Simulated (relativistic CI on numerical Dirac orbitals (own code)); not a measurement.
**Line list: Forbidden lines, Og¹⁰⁰⁺**

Calculated at this level of theory: Dirac-Coulomb-Breit CI, KLI orbitals optimised for each configuration, QED by a radiative potential, unscaled Slater integrals (own radial code, finite nucleus).

Configuration list (outside the closed core [Ne]): 3s2.3p6, 3s2.3p5.3d, 3s.3p6.3d, 3s2.3p5.4s, 3s2.3p5.4p, 3s2.3p5.4d, 3s2.3p5.4f, 3s.3p6.4s, 3s.3p6.4p, 3s2.3p5.5s, 3s2.3p5.5p, 3s.3p6.4d, 3p6.3d.4p, 3s.3p6.4f, 3s2.3p5.5d, 3s2.3p5.5f, 3s2.3p5.5g, 3s2.3p5.6s, 3s2.3p5.6p, 3s2.3p5.6d, 3s.3p6.5s, 3s.3p6.5p, 3p6.3d2, 3p5.3d3, 3p5.3d2.4s, 3p5.3d2.4p, 3p5.3d2.4d, 3p5.3d2.4f, 3p6.3d.4s, 3p5.3d.4s2, 3p5.3d.4s.4p, 3p5.3d.4s.4d, 3p5.3d.4s.4f. Double excitations out of closed p, d and f shells are left out; levels of such configurations are missing from the list, as are those of other unlisted configurations, and high levels can miss mixing partners. These lack a partner that the ground configuration has and come out too high: 3s2.3p5.5s, 3s2.3p5.5p, 3s2.3p5.5d, 3s2.3p5.5f, 3s2.3p5.5g.

| λ vac (nm) | Lower | Upper | Type | A (s⁻¹) | E lower (Ry) | E upper (Ry) |
| --- | --- | --- | --- | --- | --- | --- |
| 0.15556 | 3s2.3p5.3d 3P°_0 [2] | 3s2.3p5.4d 1D°_2 [32] | E2 | 9.02e+10 | 32.631 | 618.425 |
| 0.15588 | 3s2.3p5.3d 3F°_3 [3] | 3s2.3p5.4d 3D°_3 [33] | E2 | 1.39e+11 | 34.306 | 618.895 |
| 0.15588 | 3s2.3p5.3d 3P°_1 [4] | 3s2.3p5.4d 3D°_3 [33] | E2 | 1.27e+11 | 34.312 | 618.895 |
| 0.15611 | 3s2.3p5.3d 3F°_3 [3] | 3s2.3p5.4d 3F°_4 [30] | E2 | 2.26e+11 | 34.306 | 618.030 |
| 0.15620 | 3s2.3p5.3d 3D°_2 [5] | 3s2.3p5.4d 1D°_2 [32] | E2 | 1.66e+11 | 35.033 | 618.425 |
| 0.15631 | 3s2.3p5.3d 3D°_2 [5] | 3s2.3p5.4d 3F°_4 [30] | E2 | 9.00e+10 | 35.033 | 618.030 |
| 0.16991 | 3s2.3p5.3d 3F°_4 [6] | 3s2.3p5.4d 3D°_3 [33] | E2 | 4.00e+11 | 82.585 | 618.895 |
| 0.17019 | 3s2.3p5.3d 3F°_4 [6] | 3s2.3p5.4d 3F°_4 [30] | E2 | 8.14e+11 | 82.585 | 618.030 |
| 0.17020 | 3s2.3p5.3d 1D°_2 [7] | 3s2.3p5.4d 3D°_3 [33] | E2 | 3.97e+11 | 83.471 | 618.895 |
| 0.17034 | 3s2.3p5.3d 1D°_2 [7] | 3s2.3p5.4d 1D°_2 [32] | E2 | 1.20e+11 | 83.471 | 618.425 |
| 0.17065 | 3s2.3p5.3d 3D°_3 [8] | 3s2.3p5.4d 3D°_3 [33] | E2 | 2.96e+11 | 84.884 | 618.895 |
| 0.17080 | 3s2.3p5.3d 3D°_3 [8] | 3s2.3p5.4d 1D°_2 [32] | E2 | 5.52e+11 | 84.884 | 618.425 |
| 0.17092 | 3s2.3p5.3d 3D°_3 [8] | 3s2.3p5.4d 3F°_4 [30] | E2 | 3.02e+11 | 84.884 | 618.030 |
| 0.17205 | 3s2.3p5.3d 1P°_1 [9] | 3s2.3p5.4d 1D°_2 [32] | E2 | 3.97e+11 | 88.781 | 618.425 |
| 0.21510 | 3s2.3p5.3d 3F°_2 [10] | 3s2.3p5.4s 3P°_0 [44] | E2 | 5.44e+11 | 327.378 | 751.021 |
| 0.21535 | 3s2.3p5.3d 3P°_0 [2] | 3s2.3p5.4s 3P°_2 [18] | E2 | 5.55e+10 | 32.631 | 455.795 |
| 0.21620 | 3s2.3p5.3d 3F°_3 [3] | 3s2.3p5.4s 3P°_2 [18] | E2 | 1.52e+11 | 34.306 | 455.795 |
| 0.21620 | 3s2.3p5.3d 3P°_1 [4] | 3s2.3p5.4s 3P°_2 [18] | E2 | 1.52e+11 | 34.312 | 455.795 |
| 0.21658 | 3s2.3p5.3d 3D°_2 [5] | 3s2.3p5.4s 3P°_2 [18] | E2 | 1.89e+11 | 35.033 | 455.795 |
| 0.22048 | 3s.3p6.3d 1D_2 [17] | 3p6.3d2 1S_0 [88] | E2 | 8.21e+11 | 410.347 | 823.653 |
| 0.22096 | 3s.3p6.3d 3D_1 [12] | 3p6.3d2 3P_1 [55] | E2 | 3.78e+11 | 358.945 | 771.352 |
| 0.22112 | 3s.3p6.3d 3D_3 [16] | 3p6.3d2 1D_2 [87] | E2 | 1.70e+11 | 408.155 | 820.263 |
| 0.22147 | 3s.3p6.3d 3D_1 [12] | 3p6.3d2 3P_2 [53] | E2 | 2.84e+11 | 358.945 | 770.414 |
| 0.22189 | 3s.3p6.3d 3D_3 [16] | 3p6.3d2 3F_4 [86] | E2 | 5.38e+11 | 408.155 | 818.831 |
| 0.22190 | 3s.3p6.3d 3D_2 [13] | 3p6.3d2 1G_4 [54] | E2 | 3.90e+11 | 360.037 | 770.700 |
| 0.22206 | 3s.3p6.3d 3D_2 [13] | 3p6.3d2 3P_2 [53] | E2 | 1.26e+11 | 360.037 | 770.414 |
| 0.22225 | 3s.3p6.3d 3D_1 [12] | 3p6.3d2 3F_3 [52] | E2 | 1.64e+11 | 358.945 | 768.967 |
| 0.22231 | 3s.3p6.3d 1D_2 [17] | 3p6.3d2 1D_2 [87] | E2 | 6.60e+11 | 410.347 | 820.263 |
| 0.22284 | 3s.3p6.3d 3D_2 [13] | 3p6.3d2 3F_3 [52] | E2 | 2.54e+11 | 360.037 | 768.967 |
| 0.22309 | 3s.3p6.3d 1D_2 [17] | 3p6.3d2 3F_4 [86] | E2 | 2.78e+11 | 410.347 | 818.831 |
| 0.24417 | 3s2.3p5.3d 3F°_4 [6] | 3s2.3p5.4s 3P°_2 [18] | E2 | 3.65e+11 | 82.585 | 455.795 |
| 0.24568 | 3s2.3p5.3d 3D°_3 [8] | 3s2.3p5.4s 3P°_2 [18] | E2 | 1.64e+11 | 84.884 | 455.795 |
| 0.25155 | 3s.3p6.3d 3D_3 [16] | 3p6.3d2 3P_2 [53] | E2 | 1.58e+11 | 408.155 | 770.414 |
| 0.25228 | 3s.3p6.3d 3D_1 [12] | 3p6.3d2 3F_2 [42] | E2 | 1.21e+11 | 358.945 | 720.155 |
| 0.25256 | 3s.3p6.3d 3D_3 [16] | 3p6.3d2 3F_3 [52] | E2 | 1.17e+11 | 408.155 | 768.967 |
| 0.25288 | 3s.3p6.3d 1D_2 [17] | 3p6.3d2 1G_4 [54] | E2 | 1.33e+11 | 410.347 | 770.700 |
| 0.25305 | 3s.3p6.3d 3D_2 [13] | 3p6.3d2 3F_2 [42] | E2 | 2.69e+11 | 360.037 | 720.155 |
| 0.30870 | 3s2.3p5.3d 3F°_4 [6] | 3s2.3p5.3d 3F°_3 [15] | M1 | 2.93e+11 | 82.585 | 377.775 |
| 0.30933 | 3s2.3p5.3d 3F°_4 [6] | 3s2.3p5.3d 3P°_2 [14] | E2 | 9.28e+10 | 82.585 | 377.181 |
| 0.31026 | 3s2.3p5.3d 1D°_2 [7] | 3s2.3p5.3d 3P°_2 [14] | M1 | 1.76e+11 | 83.471 | 377.181 |
| 0.31094 | 3s2.3p5.3d 3F°_3 [3] | 3s2.3p5.3d 3F°_2 [10] | M1 | 3.15e+11 | 34.306 | 327.378 |
| 0.31113 | 3s2.3p5.3d 3D°_3 [8] | 3s2.3p5.3d 3F°_3 [15] | M1 | 1.25e+11 | 84.884 | 377.775 |
| 0.31171 | 3s2.3p5.3d 3D°_2 [5] | 3s2.3p5.3d 3F°_2 [10] | M1 | 1.12e+11 | 35.033 | 327.378 |
| 0.31176 | 3s2.3p5.3d 3D°_3 [8] | 3s2.3p5.3d 3P°_2 [14] | M1 | 1.40e+11 | 84.884 | 377.181 |
| 0.31597 | 3s2.3p5.3d 1P°_1 [9] | 3s2.3p5.3d 3P°_2 [14] | M1 | 1.36e+11 | 88.781 | 377.181 |

Terms are leading LS components. Brackets give the number of a level in order of energy, since labels repeat. The list gives strong lines, with weight on those to low levels, among the lowest 400 of 2050 levels, so that lines to higher ones, which can be the strongest, are missing. Levels whose partners in the same complex of configurations lie outside the list can be far off, and so can their lines. Rates are taken at the computed energies, electric ones in the length gauge.

At this charge energies of transitions that change n are usually good to better than 1 %, and those within a shell (Δn = 0) to a few per cent.

LS names give the leading component of a level, which can be under half, so a name can repeat, a term be missing and a line seem to break the LS rules.

Run time: the run behind this took 3.4 s of wall time on one thread of Intel Xeon 6975P-C (Granite Rapids). The host was shared with other jobs.
